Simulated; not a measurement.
The numbers below are computed, except where a source is named.
No51+, 51 electrons, occupied as [Kr] 4d10 4f5. Level of theory: scalar-relativistic Kohn-Sham, PBEsol, spin-polarised, spherical densities, finite nucleus; open shells are filled with parallel spins first (spin-orbit coupling, left out, can overturn this in heavy ions); Fermi nuclear charge, rms radius 5.9 fm (estimated from 0.836 A^(1/3) + 0.57 fm) (a radial shooting solver on a logarithmic mesh with Libxc functionals).

Radial electron density D(r) = 4 pi r^2 rho(r):

r (bohr),D(r) (e/bohr),spin D(r)
0.001013,39.29,-0.000494
0.001133,44.57,-0.000557
0.001277,50.83,-0.000631
0.00144,57.74,-0.000710
0.001624,65.29,-0.000795
0.001831,73.45,-0.000885
0.002064,82.15,-0.000977
0.002327,91.31,-0.00107
0.002624,100.8,-0.00117
0.002958,110.3,-0.00126
0.003336,119.7,-0.00135
0.003761,128.6,-0.00143
0.00424,136.6,-0.00150
0.004743,143.1,-0.00157
0.005348,148.4,-0.00164
0.006029,151.8,-0.00173
0.006798,153.0,-0.00184
0.007665,152.0,-0.00202
0.008642,149.0,-0.00230
0.009744,144.5,-0.00272
0.01099,139.3,-0.00335
0.01239,134.7,-0.00423
0.01397,132.0,-0.00539
0.01575,132.5,-0.00684
0.01775,137.5,-0.00849
0.02002,147.1,-0.0101
0.02239,159.8,-0.0114
0.02525,175.6,-0.0117
0.02846,190.9,-0.0102
0.03209,202.2,-0.00509
0.03618,206.7,0.00649
0.0408,202.9,0.0299
0.046,192.1,0.0750
0.05186,178.2,0.160
0.05848,167.0,0.318
0.06593,163.7,0.604
0.07434,170.1,1.10
0.08382,183.0,1.92
0.0945,194.4,3.22
0.1057,195.7,4.97
0.1192,182.3,7.53
0.1344,156.1,10.8
0.1515,127.1,14.4
0.1708,107.1,18.0
0.1926,102.2,21.0
0.2172,108.6,22.4
0.2448,114.8,21.8
0.2761,110.3,19.2
0.3113,91.79,15.1
0.3509,64.81,10.5
0.3957,38.28,6.30
0.4426,19.69,3.40
0.499,7.915,1.48
0.5626,2.544,0.530
0.6344,0.6393,0.151
0.7153,0.1223,0.0336
0.8064,0.01731,0.00557
0.9093,0.001752,0.000665

D(r) has 4 maxima, at r = 0.00685, 0.0365, 0.102, 0.251 bohr, and minima at 0.0145, 0.0649, 0.188 bohr, inside which lie 1.80, 10.80, 29.83 electrons.

The run behind this took 0.23 s of wall time on one thread (processor not recorded).
